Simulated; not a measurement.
Reactions of `F[Si](Cl)(Cl)I`.

Program: an electronic-structure code. Geometries: PBE0-D4/def2-TZVP. ΔE: electronic, gas phase. CCSD(T)/CBS is the MP2 limit (def2-TZVPP, def2-QZVPP) plus CCSD(T) − MP2 in def2-TZVPP, frozen cores. This one scheme is used for every species. Elements past krypton have def2 core potentials. For I outer-core shells are correlated without core-valence functions, which leaves a few kJ/mol of doubt a bond. Each species was taken in one conformer, which may not be the lowest.

Task: Order these by ΔE at CCSD(T)/CBS, lowest first. (Best estimate.)
A. `F[Si](Cl)(Cl)I` + `C[SiH](I)CF` → `Cl[Si](Cl)(I)I` + `C[SiH](F)CF`
B. `F[Si](Cl)(Cl)I` + `[CH2]1[AlH][AlH]1` → `F[SiH](Cl)Cl` + `[I][Al]1[CH2][AlH]1`
C. `F[Si](Cl)(Cl)I` + `N=C=O` → `O=C=N[Si](F)(Cl)Cl` + HI
D. `F[Si](Cl)(Cl)I` + `C=CC(C)Cl` → `C=C[Si](F)(Cl)Cl` + `CC(Cl)I`
E. `F[Si](Cl)(Cl)I` + `N[Si@H](F)O[Si@@H](N)O` → `F[Si](F)(Cl)I` + `N[Si@H](Cl)O[Si@@H](N)O`
F. `F[Si](Cl)(Cl)I` + H₂ → `F[SiH](Cl)Cl` + HI

Result: B (-99.0 kJ/mol), C (-21.2 kJ/mol), E (+3.0 kJ/mol), A (+15.7 kJ/mol), F (+55.5 kJ/mol), D (+87.3 kJ/mol).

Largest T1 diagnostic: 0.018, for `N=C=O`.

Wall-clock times of runs on species here: PBE0-D4/def2-TZVP vibrational analysis (13 runs), 0.15 s to 3 min each. They ran on 2 to 4 threads of various Arm Neoverse and Intel Xeon processors (where recorded). Some shared hosts; development build.
